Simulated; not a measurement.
Species: U V. Configuration: [Rn] 5f2.

Calculated with a radial shooting solver on a logarithmic mesh with Libxc functionals: Dirac Kohn-Sham, AM05, spin-unpolarised, spherical densities, point nucleus; open shells fill j = l - 1/2 first.

Energy parts (hartree):
total: -28066.9383
kinetic: 34439.1531
electron-nucleus: -72388.9588
Hartree: 10346.8008
exchange-correlation: -463.9334

Orbitals (lengths in bohr, moments of r in powers of bohr):
| orbital | occ. | eigenvalue (hartree) | <1/r> | <r^2> |
|---|---|---|---|---|
| 1s1/2 | 2 | -4255.328 | 123.0 | 0.0002616 |
| 2s1/2 | 2 | -795.9037 | 31.07 | 0.003855 |
| 2p1/2 | 2 | -767.4210 | 30.95 | 0.002658 |
| 2p3/2 | 4 | -626.8447 | 22.78 | 0.003824 |
| 3s1/2 | 2 | -201.9462 | 11.29 | 0.02495 |
| 3p1/2 | 2 | -189.0325 | 11.19 | 0.02242 |
| 3p3/2 | 4 | -156.6445 | 9.026 | 0.02855 |
| 3d3/2 | 4 | -136.2401 | 8.932 | 0.02142 |
| 3d5/2 | 6 | -129.6682 | 8.496 | 0.02305 |
| 4s1/2 | 2 | -52.47469 | 4.840 | 0.1158 |
| 4p1/2 | 2 | -46.66874 | 4.727 | 0.1155 |
| 4p3/2 | 4 | -38.21537 | 3.980 | 0.1432 |
| 4d3/2 | 4 | -28.98085 | 3.802 | 0.1426 |
| 4d5/2 | 6 | -27.42657 | 3.649 | 0.1514 |
| 4f5/2 | 6 | -15.28169 | 3.383 | 0.1453 |
| 4f7/2 | 8 | -14.87665 | 3.325 | 0.1496 |
| 5s1/2 | 2 | -12.75690 | 2.149 | 0.4976 |
| 5p1/2 | 2 | -10.50162 | 2.037 | 0.5410 |
| 5p3/2 | 4 | -8.48911 | 1.761 | 0.6708 |
| 5d3/2 | 4 | -5.19139 | 1.540 | 0.8497 |
| 5d5/2 | 6 | -4.89174 | 1.483 | 0.9050 |
| 5f5/2 | 2 | -1.47100 | 0.9935 | 2.059 |
| 5f7/2 | 0 | -1.43514 | 0.9731 | 2.141 |
| 6s1/2 | 2 | -3.08248 | 0.9241 | 2.323 |
| 6p1/2 | 2 | -2.40611 | 0.8296 | 2.826 |
| 6p3/2 | 4 | -2.03993 | 0.7245 | 3.546 |

The highest occupied level is 5f5/2 at -40.028 eV. The density falls to 0.001 e/bohr^3 at r = 3.43 bohr. For comparison, the ionisation energy in NIST's Atomic Spectra Database is 46 eV (theoretical). In exact Kohn-Sham theory the highest level is minus the ionisation energy, but local and semilocal functionals leave it too shallow, through self-interaction and a potential that decays too fast; potentials with the right tail come closer. Summed over all electrons, <r^2> = 47.23 bohr^2, which gives a Langevin (diamagnetic) susceptibility term of -37.4 x 10^-6 cm^3/mol.

Beside tabulated values, note that spin-unpolarised runs miss the spin-polarisation part of the exchange energy of open shells.

Run time: the calculation behind this needed 0.23 s of wall time on one thread (processor not recorded).
